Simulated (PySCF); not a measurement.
Molecule: `O=[N+]([O-])C1CCCC1`, C5H9NO2.

Molfile (atoms numbered from 1):
```
C5H9NO2
     RDKit          3D

 17 17  0  0  0  0  0  0  0  0999 V2000
    1.6790    0.9794   -1.3596 O   0  0  0  0  0  0  0  0  0  0  0  0
    1.9885    0.3125   -0.3974 N   0  0  0  0  0  0  0  0  0  0  0  0
    3.1064   -0.0663   -0.1399 O   0  0  0  0  0  0  0  0  0  0  0  0
    0.8894   -0.1330    0.5320 C   0  0  0  0  0  0  0  0  0  0  0  0
    0.0801   -1.2344   -0.1714 C   0  0  0  0  0  0  0  0  0  0  0  0
   -1.0826   -0.4943   -0.8238 C   0  0  0  0  0  0  0  0  0  0  0  0
   -1.4546    0.5420    0.2337 C   0  0  0  0  0  0  0  0  0  0  0  0
   -0.1066    1.0047    0.8109 C   0  0  0  0  0  0  0  0  0  0  0  0
    1.4295   -0.4963    1.4128 H   0  0  0  0  0  0  0  0  0  0  0  0
   -0.2949   -1.9183    0.6073 H   0  0  0  0  0  0  0  0  0  0  0  0
    0.6943   -1.8344   -0.8590 H   0  0  0  0  0  0  0  0  0  0  0  0
   -0.7360    0.0058   -1.7411 H   0  0  0  0  0  0  0  0  0  0  0  0
   -1.9143   -1.1618   -1.0938 H   0  0  0  0  0  0  0  0  0  0  0  0
   -2.0470    1.3771   -0.1672 H   0  0  0  0  0  0  0  0  0  0  0  0
   -2.0606    0.0661    1.0225 H   0  0  0  0  0  0  0  0  0  0  0  0
   -0.1587    1.2234    1.8867 H   0  0  0  0  0  0  0  0  0  0  0  0
    0.2405    1.9165    0.3056 H   0  0  0  0  0  0  0  0  0  0  0  0
  1  2  2  0
  2  3  1  0
  2  4  1  0
  4  5  1  0
  5  6  1  0
  6  7  1  0
  7  8  1  0
  8  4  1  0
  4  9  1  0
  5 10  1  0
  5 11  1  0
  6 12  1  0
  6 13  1  0
  7 14  1  0
  7 15  1  0
  8 16  1  0
  8 17  1  0
M  CHG  2   2   1   3  -1
M  END
```

Geometry PBE0-D3(BJ)/def2-SVP throughout; GIAO in PySCF 2.14, gas phase, one conformer, non-relativistic; equivalent atoms averaged; functional PBE0.

Problem. How do the absolute shieldings σ depend on the basis set? (a selection of nuclei; ppm; last column core-seconds on 1 thread of an Intel Xeon Platinum 8488C, shared host)

Solution. 
```csv
basis set,functions,O3,O1,N2,C4,C5/C8,C6/C7,H10/H16,H12/H14,H13/H15,core-s
STO-3G,49,-261.7,-236.0,93.5,165.3,199.7,203.1,30.78,31.01,31.23,5.8
6-31G,90,-355.4,-305.7,-147.5,111.7,164.1,171.5,30.48,30.31,30.92,12
6-31G*,130,-282.7,-236.6,-127.4,111.8,161.1,167.5,30.09,29.87,30.40,18
"6-311+G(2d,p)",270,-325.2,-285.1,-162.4,98.8,150.9,158.4,29.65,29.44,29.98,55
```

Problem. Which nucleus among those listed moves most, in ppm?

Solution. N2 (nitrogen bonded to C, 2 O): from -162.4 ppm with 6-311+G(2d,p) to 93.5 ppm with STO-3G. The smallest spread is 1.13 ppm, at H10/H16. Proton shifts span only some 12 ppm, so a few tenths of a ppm matter as much there as several ppm in carbon.

Problem. Taking the largest basis, 6-311+G(2d,p) (270 functions), as the yardstick, rank the others by their worst heavy-atom deviation.

Solution. 6-31G 30.3 ppm (90 functions), 6-31G* 48.5 ppm (130 functions), STO-3G 255.9 ppm (49 functions).

A small basis that lands close on one nucleus may do so by chance; judge by the trend and by all nuclei.
